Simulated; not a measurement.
Results of a calculation; reference values are marked as such.
Species: At2+. Configuration: [Hg] 6p3.

Code: a radial shooting solver on a logarithmic mesh with Libxc functionals. Model: scalar-relativistic Kohn-Sham, PBEsol, spin-polarised, spherical densities, finite nucleus; open shells are filled with parallel spins first (spin-orbit coupling, left out, can overturn this in heavy ions); Fermi nuclear charge, rms radius 5.5391 fm.

Energy parts (eV):
total: -621861.90
kinetic: 709864.20
electron-nucleus: -1556336.95
Hartree: 235620.68
exchange-correlation: -11009.83

Orbitals (lengths in bohr, moments of r in powers of bohr):
orbital  occ.  eigenvalue (eV)      <r^2>      <r>
1s up       1        -95844.25  0.0003254  0.01529
1s down     1        -95844.18  0.0003254  0.01529
2s up       1        -17393.50   0.004913  0.06433
2s down     1        -17393.47   0.004913  0.06433
2p up       3        -14804.76   0.004237  0.05883
2p down     3        -14804.71   0.004237  0.05883
3s up       1        -4258.266    0.03153   0.1660
3s down     1        -4258.225    0.03153   0.1660
3p up       3        -3523.433    0.03295   0.1685
3p down     3        -3523.387    0.03295   0.1685
3d up       5        -2806.062    0.02732   0.1528
3d down     5        -2806.020    0.02732   0.1528
4s up       1        -1017.109     0.1490   0.3634
4s down     1        -1017.042     0.1490   0.3634
4p up       3        -776.3172     0.1714   0.3885
4p down     3        -776.2454     0.1714   0.3885
4d up       5        -507.6743     0.1905   0.4065
4d down     5        -507.5939     0.1904   0.4065
4f up       7        -213.7043     0.2071   0.4178
4f down     7        -213.6152     0.2071   0.4177
5s up       1        -205.4722     0.6957   0.7885
5s down     1        -205.2861     0.6956   0.7885
5p up       3        -135.9065     0.9013   0.8950
5p down     3        -135.7139     0.8991   0.8941
5d up       5         -58.7319      1.445    1.122
5d down     5         -58.2825      1.418    1.113
6s up       1         -38.1096      3.998    1.891
6s down     1         -36.0202      3.919    1.870
6p up       3         -24.0586      6.132    2.339
6p down     0         -21.6129      6.229    2.351
6d up       0         -10.6293      14.32    3.555
7s up       0         -11.3744      20.54    4.295

The highest occupied level is 6p up at -24.059 eV. The spin density at the nucleus is -25.57 e/bohr^3 (1s -1.62, 2s 0.51, 3s 0.47, 4s 0.14, 5s 1.04, 6s -26.11).

Cost: the calculation behind this took 0.42 s (wall time) on one thread (processor not recorded).
